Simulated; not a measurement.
W(NH)2(OSiMe3)2 (C₆H₂₀N₂O₂Si₂W). The state is a singlet with charge 0. Geometry PBE-D4/def2-SVP; atoms count from 1.

```xyz
33

W     0.9099    0.8433   -0.7990
N    -0.4644    0.5856   -1.8982
H    -0.9214    0.7155   -2.8048
N     2.1758    1.7869   -1.5939
H     2.7040    2.3191   -2.2859
O     1.6028   -0.8684   -0.3360
Si    1.3432   -2.5091   -0.7376
C    -0.4815   -2.8895   -0.4618
C     2.4509   -3.5140    0.4043
C     1.8174   -2.7298   -2.5476
H    -0.7282   -3.9347   -0.7414
H    -1.1048   -2.2076   -1.0765
H    -0.7623   -2.7431    0.6018
H     2.1885   -3.3341    1.4670
H     2.3485   -4.6009    0.2049
H     3.5155   -3.2367    0.2639
H     1.1816   -2.0866   -3.1909
H     2.8755   -2.4422   -2.7155
H     1.6886   -3.7813   -2.8784
O     0.2738    1.8112    0.7128
Si   -1.2208    2.3416    1.3489
C    -2.3306    0.8296    1.5371
C    -1.9557    3.5727    0.1280
C    -0.8379    3.1398    3.0086
H    -1.8766    0.0878    2.2261
H    -2.4762    0.3398    0.5520
H    -3.3290    1.1022    1.9378
H    -2.0992    3.0875   -0.8593
H    -2.9398    3.9520    0.4733
H    -1.2799    4.4410   -0.0114
H    -0.3617    2.4117    3.6965
H    -0.1430    3.9946    2.8821
H    -1.7629    3.5161    3.4932
```

In the def2 sets W takes a core potential; there is no spin–orbit coupling. Single mean-field runs in def2-TZVP are fitted with def2-universal-jkfit.

(1) Estimate the Mulliken populations of the heavy atoms from the PBE0/def2-TZVP orbitals of the program.

(2) And the Mayer bond orders between heavy atoms (over 0.3)?

Results:

(1) 
```
atom  charge (e)  d electrons
  W1        1.34         3.52
  N2       -0.66            –
  N4       -0.62            –
  O6       -0.56            –
 Si7        0.52            –
  C8       -0.50            –
  C9       -0.48            –
 C10       -0.49            –
 O20       -0.56            –
Si21        0.52            –
 C22       -0.50            –
 C23       -0.49            –
 C24       -0.48            –
```
Mulliken values depend strongly on the basis.

(2) W1–N2 2.03 (1.78 Å); W1–N4 2.10 (1.77 Å); W1–O6 1.01 (1.90 Å); W1–O20 1.01 (1.90 Å); O6–Si7 1.00 (1.71 Å); Si7–C8 1.00 (1.88 Å); Si7–C9 1.02 (1.88 Å); Si7–C10 1.00 (1.88 Å); O20–Si21 1.00 (1.71 Å); Si21–C22 0.99 (1.88 Å); Si21–C23 0.99 (1.88 Å); Si21–C24 1.02 (1.88 Å).
